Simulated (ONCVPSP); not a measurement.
# How hard is this vanadium (V) ONCV potential?

- Element: V (Z = 23)
- Generator: ONCVPSP 4.0.1
- Type: optimised norm-conserving Vanderbilt (ONCV)
- Functional: PBEsol
- Relativity: scalar-relativistic
- Frozen core: [Ne] 3s2
- Valence charge: 11
- Reference configuration: 3p6 3d3 4s2
- Partial waves: 4s: rc 3.05 bohr, ncon 4, nbas 7, qcut 2.3 1/bohr, 3 projectors, debl 3.3 Ha; 3p: rc 1.00 bohr, ncon 4, nbas 7, qcut 9.1 1/bohr, 3 projectors, debl 3 Ha; 3d: rc 1.70 bohr, ncon 5, nbas 10, qcut 10.1 1/bohr, 3 projectors, debl 0.5 Ha
- Local potential: polynomial inside 0.70 bohr (lpopt 5, dvloc0 4 Ha)
- Core correction: Teter function, fcfact 6.6, rcfact 1.65

Q: For each optimised wave give the share of its norm inside rc, the residual kinetic energy above qcut (Ha) and the cutoffs (Ha) for errors of 10, 1, 0.1 and 0.01 mHa per electron.

A:

```tsv
wave	norm inside rc	residual KE	10 mHa	1 mHa	0.1 mHa	0.01 mHa
4s	0.469	8.6e-04	1.3	2.7	10.2	13.1
s projector 2	0.220	3.0e-01	15.0	18.7	21.6	31.6
s projector 3	0.156	1.4e+00	12.5	21.2	25.2	27.7
3p	0.539	4.6e-04	16.7	35.3	112.7	146.9
p projector 2	0.047	9.9e-05	14.4	19.9	41.5	108.0
p projector 3	0.057	4.7e-04	17.6	24.1	116.0	232.3
3d	0.710	8.9e-07	30.6	37.2	42.6	46.7
d projector 2	0.101	4.4e-07	26.3	34.4	40.9	45.6
d projector 3	0.069	1.0e-06	27.1	35.5	42.0	46.7
```

The occupied waves need 37 Ha and 113 Ha for 1 and 0.1 mHa. Note: ghosts flagged at negative energy: s at -27.0 eV; GHOST(+) flagged for s at 250.4 eV. A true bound ghost makes a file unfit for plane-wave use.

Timing: the ONCVPSP run behind this needed 7.2 s of wall time on one thread (processor not recorded).
